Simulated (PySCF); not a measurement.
# Finite-field polarisability of Ne(2+) (neon, charge +2)

[He] 2s2 2p4, high-spin 3P determinant. Calculation: PySCF 2.14, in ANO-RCC-VTZP; scalar relativity by spin-free X2C-1e. Frozen: 1s2. Energy changes in a uniform field (μhartree):

| axis | F (au) | HF | MP2 | CCSD | CCSD(T) |
| --- | --- | --- | --- | --- | --- |
| x | 0.015 | -95.999 | -95.823 | -95.644 | -95.674 |
| x | 0.03 | -383.994 | -383.290 | -382.577 | -382.697 |
| y | 0.018 | -100.878 | -102.661 | -103.042 | -103.155 |
| y | 0.036 | -403.541 | -410.673 | -412.198 | -412.647 |

By symmetry the remaining axis equals x.

Question: Derive α along x at CCSD(T) from the two fields.

Answer: With ΔE = −αF²/2 − γF⁴/24, α = −(16 ΔE(F) − ΔE(2F))/(6F²) = 0.8504 bohr³.

Question: And the mean polarisability at each level?

Answer: The components xx, yy, zz at CCSD(T) are 0.8504, 0.6367, 0.8504, the third axis being equal by symmetry to one of the two computed. Means: HF 0.7765, MP2 0.7791, CCSD 0.7788, CCSD(T) 0.7792 bohr³.

The basis has no added diffuse functions, which lowers α.
